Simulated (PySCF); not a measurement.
Isomers of C6H12O. The calculation used PySCF 2.14.0, PBE0-D3(BJ)/def2-TZVP geometry optimisation, gas phase. Energies are electronic, without zero-point or thermal terms, for one conformer each. No frequencies were run at this level. Point groups hold within 0.08 Å.

Question: Order them by energy at this level, lowest first, and give relative energies in kcal/mol.
A. `[CH3:1][CH2:2][CH2:3][CH2:4][CH2:5][CH:6]=[O:7]` with C1–C2–C3–C4 179°, C2–C3–C4–C5 180°, C3–C4–C5–C6 -178°, C4–C5–C6–O7 1°
B. `[OH:1][CH2:2][CH:3]1[CH2:4][CH2:5][CH2:6][CH2:7]1` with H–O1–C2–C3 -61°, O1–C2–C3–C4 -59°, C2–C3–C4–C5 -157°, C3–C4–C5–C6 42°, C4–C5–C6–C7 -35°, C5–C6–C7–C3 14°
C. `[CH3:1][C:2](=[O:3])[CH2:4][CH:5]([CH3:6])[CH3:7]` with C1–C2–C4–C5 -165°, C2–C4–C5–C6 69° (4-methyl-2-pentanone)
D. `[CH2:1]=[CH:2][O:3][CH2:4][CH2:5][CH2:6][CH3:7]` with C1–C2–O3–C4 0°, C2–O3–C4–C5 180°, O3–C4–C5–C6 179°, C4–C5–C6–C7 180°
E. `[OH:1][CH:2]1[CH2:3][CH2:4][CH2:5][CH2:6][CH2:7]1` with H–O1–C2–C3 -65°, O1–C2–C3–C4 -179°, C2–C3–C4–C5 -55°, C3–C4–C5–C6 55°, C4–C5–C6–C7 -55°

Answer: E (0.0), C (4.0), B (8.6), A (12.2), D (28.6).

As drawn, the lowest has an O–H bond, which the highest lacks; the highest has a C=C bond outside aromatic rings, which the lowest lacks.

```
      SMILES      E (Eh)  E rel (kcal/mol)  dipole (D)  point group        A, B, C (MHz)
   OC1CCCCC1  -310.85836               0.0        1.76      near Cs     4340, 2238, 1626
CC(=O)CC(C)C  -310.85203               4.0        2.64           C1     4780, 1504, 1346
   OCC1CCCC1  -310.84468               8.6        1.67           C1     5551, 1706, 1417
    CCCCCC=O  -310.83896              12.2        2.64            –   9942, 873.9, 823.5
    C=COCCCC  -310.81275              28.6        1.08           Cs  10554, 938.8, 880.9
```

Question: How do the relative energies change in single points at PBE0/pcSseg-2 (no added dispersion term) on the same geometries?

Answer: 
```json
{"SMILES": "OC1CCCCC1", "PBE0-D3(BJ)/def2-TZVP (kcal/mol)": "0.0", "PBE0/pcSseg-2 (kcal/mol)": "0.0", "shift": "0.0"}
{"SMILES": "CC(=O)CC(C)C", "PBE0-D3(BJ)/def2-TZVP (kcal/mol)": "4.0", "PBE0/pcSseg-2 (kcal/mol)": "4.1", "shift": "+0.1"}
{"SMILES": "OCC1CCCC1", "PBE0-D3(BJ)/def2-TZVP (kcal/mol)": "8.6", "PBE0/pcSseg-2 (kcal/mol)": "8.2", "shift": "-0.4"}
{"SMILES": "CCCCCC=O", "PBE0-D3(BJ)/def2-TZVP (kcal/mol)": "12.2", "PBE0/pcSseg-2 (kcal/mol)": "11.7", "shift": "-0.5"}
{"SMILES": "C=COCCCC", "PBE0-D3(BJ)/def2-TZVP (kcal/mol)": "28.6", "PBE0/pcSseg-2 (kcal/mol)": "27.6", "shift": "-1.0"}
```

Each column counts from its own lowest isomer. The order is unchanged; the largest shift is 1.0 kcal/mol.

Wall time of the runs with 19 atoms in the input: PBE0/pcSseg-2 NMR shielding (5 runs), 3.2 to 3.9 min each; PBE0-D3(BJ)/def2-TZVP geometry optimisation (5 runs), 7.3 to 18 min each. They ran on 2 threads of Intel Xeon at 2.5 GHz. Each time covers all that its run computed. The hosts were shared, so the times are rough.
